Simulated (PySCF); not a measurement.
**How methods differ on the ionisation energy of Lr⁹⁷⁺**

Lr⁹⁷⁺ [He] 2s2 2p2 [2p1/2^2, M_J = 0] → Lr⁹⁸⁺ [He] 2s2 2p1 [2p1/2^1, M_J = 1/2], as a difference of total energies. Calculation: PySCF 2.14, in an even-tempered Gaussian basis (16 s from 110 bohr⁻², ratio 2.4; 14 p from 140 bohr⁻², ratio 2.4; 5 d from 450 bohr⁻², ratio 2.6; 4 f from 680 bohr⁻², ratio 2.6); the two-component X2C-1e Hamiltonian. Correlated levels: nothing frozen; the 26 highest virtual spinors dropped. "Screened" scales the spin-orbit matrix elements by Boettger's factors to mimic the two-electron term; Breit and QED terms are absent.

| method | ionisation energy (eV) |
| --- | --- |
| GHF (spin-free) | 36281.4 |
| GMP2 (spin-free) | 36282.2 |
| GHF (screened spin-orbit) | 41655.3 |
| GMP2 (screened spin-orbit) | 41657.6 |

How much does correlation contribute at GMP2 (screened spin-orbit)?

41657.6 − (41655.3) = 2.3 eV, measured against GHF (screened spin-orbit).

For this ion Breit and QED terms and the two-electron picture change, all absent here, outweigh the correlation shift from GHF to GMP2.

The spin-free rows relax to the high-spin LS determinant and lack the spin-orbit shift.

The labels give the starting determinants; with spin-orbit coupling the two ends relaxed to ⟨J²⟩ = 0.00, ⟨L²⟩ = 1.33, ⟨S²⟩ = 1.33 and ⟨J²⟩ = 0.75, ⟨L²⟩ = 2.00, ⟨S²⟩ = 0.75.

For comparison: 41600 ± 400 eV (theoretical estimate listed by NIST; NIST Atomic Spectra Database, ionization energies).
